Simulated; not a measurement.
The lawrencium ion Lr79+, configuration [Ar] 3d6. All-electron calculation, scalar-relativistic Kohn-Sham, exchange-only LDA, spin-polarised, spherical densities, point nucleus; open shells are filled with parallel spins first (spin-orbit coupling, left out, can overturn this in heavy ions). Program: a radial shooting solver on a logarithmic mesh with Libxc functionals.

Normalised radial functions P(r) = r R(r), r in bohr:

```
   r/bohr * 3p up, o 3d down (the largest magnitude, 3.12, reaches the edge; | marks zero, & curves that meet)
 0.001277                             &
 0.001585                             o*
 0.001967                             o*
 0.002442                             o*
 0.003006                             o *
 0.003731                             o *
  0.00463                             o  *
 0.005747                             o   *
 0.007132                             o     *
 0.008781                             o      *
   0.0109                             |o       *
  0.01353                             |o          *
  0.01679                             | o           *
  0.02067                             |  o            *
  0.02565                             |    o           *
  0.03184                             |       o       *
  0.03951                             |           &
  0.04865                             |    *          o
  0.06038                         *   |                    o
  0.07494              *              |                        o
    0.093      *                      |                          o
   0.1145  *                          |                         o
   0.1421    *                        |                    o
   0.1764           *                 |             o
   0.2189                   *         |       o
   0.2695                         *   |  o
   0.3345                            *|o
   0.4151                             &
```

3p up: eigenvalue -11914.3 eV, 1 radial node at r = 0.0552 bohr, <r> = 0.125 bohr, 90 % of the charge inside 0.187 bohr. 3d down: eigenvalue -10752.4 eV, 0 radial nodes, <r> = 0.114 bohr, 90 % of the charge inside 0.174 bohr.

The calculation behind this took 0.15 s of wall time on one thread (processor not recorded).
